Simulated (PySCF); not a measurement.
Fill in the blanks.

C₂H₉PSSi₂.
Cartesian coordinates in Å at the PBE0-D3(BJ)/def2-SVP level; atoms count from 1:
```
atom  x, y, z in Å
C1    -2.737    0.404    0.083
C2    -1.315    0.233   -0.335
S3    -0.676    0.979   -1.635
Si4   -0.176   -0.901    0.691
P5     1.551   -1.430   -0.641
Si6    2.574    0.599   -0.572
H7    -3.241    1.196   -0.489
H8    -3.275   -0.549   -0.071
H9    -2.805    0.619    1.164
H10   -0.933   -2.128    1.095
H11    0.182   -0.157    1.942
H12    2.316   -1.997    0.430
H13    2.638    1.178   -1.943
H14    1.908    1.563    0.357
H15    3.971    0.371   -0.085
```

```json
{"property": "point group", "level": "PBE0-D3(BJ)/def2-SVP", "value": "C1"}
{"property": "rotational constants A, B, C", "level": "PBE0-D3(BJ)/def2-SVP", "value": "?"}
{"property": "dipole moment", "level": "PBE0/def2-SVPD", "value": "2.41 D"}
{"property": "HOMO energy", "level": "PBE0/def2-SVPD", "value": "-6.62 eV"}
{"property": "LUMO energy", "level": "PBE0/def2-SVPD", "value": "-2.68 eV"}
{"property": "lowest singlet excitation", "level": "TDDFT PBE0/def2-SVPD", "value": "2.22 eV (560 nm, f = 0.000)"}
{"property": "strongest line among the 10 lowest singlet transitions", "level": "TDDFT PBE0/def2-SVPD", "value": "S6 at 5.46 eV (227 nm, f = 0.067)"}
{"property": "lowest triplet excitation (Tamm–Dancoff)", "level": "TDA PBE0/def2-SVPD", "value": "1.68 eV"}
{"property": "static isotropic polarisability", "level": "PBE0/def2-SVPD", "value": "?"}
{"property": "vertical ionisation energy", "level": "ΔSCF PBE0/def2-SVPD", "value": "8.43 eV"}
{"property": "vertical electron affinity", "level": "ΔSCF PBE0/def2-SVPD", "value": "?"}
{"property": "electronic spatial extent ⟨r²⟩ about the centre of nuclear charge", "level": "PBE0/def2-SVPD", "value": "1521 bohr²"}
{"property": "13C chemical shifts (computed TMS as zero) by class", "level": "GIAO CAM-B3LYP/pcSseg-2", "value": "?"}
{"property": "1H chemical shifts (computed TMS as zero) by class", "level": "GIAO CAM-B3LYP/pcSseg-2", "value": "4.97 (H10/H11), 4.07 (H13/H14/H15), 3.51 (H7/H8/H9), 0.88 (H12) ppm"}
{"property": "isotropic shieldings of nuclei other than C and H, by class", "level": "GIAO CAM-B3LYP/pcSseg-2", "value": "360 (Si4), 398 (Si6), 617 (P5), -865 (S3) ppm"}
```

The electronic properties come from PySCF, for the isolated species, density fitting. NMR classes are plain means over equivalent atoms (diastereotopic ones count apart unless rotation or inversion swaps them), as if these changed places fast; in this geometry the members of some classes differ.

Task: The static isotropic polarisability?

Result: 131.1 au.

Task: The vertical electron affinity?

Result: 1.02 eV.

Task: Give the rotational constants A, B, C.

Result: 2.160, 1.021, 0.805 GHz.

Task: Give the 13C chemical shifts (computed TMS as zero) by class.

Result: 341.2 (C2), 48.8 (C1) ppm.

The largest Löwdin shares of the LUMO are 0.41 on S3, 0.39 on C2, 0.06 on C1 and 0.05 on Si4. The largest Löwdin shares of the HOMO are 0.67 on S3, 0.14 on C2, 0.06 on Si4 and 0.04 on C1. The ΔSCF ionisation energy exceeds −ε(HOMO) by 1.81 eV with PBE0. The vertical singlet–triplet gap S1 − T1 is 0.54 eV (TDDFT singlet less Tamm–Dancoff triplet; S1: HOMO→LUMO, weight 1.00; T1: HOMO→LUMO, weight 0.99).

One conformer stands for the species.

Wall-clock times with 15 atoms in the input: CAM-B3LYP/pcSseg-2 NMR shielding, 2.2 min; TDDFT PBE0/def2-SVPD, 2.9 min; PBE0-D3(BJ)/def2-SVP geometry optimisation, 6.3 min. They ran on one thread of Arm Neoverse V1. This isn't a like-for-like benchmark. The hosts were shared with other jobs.
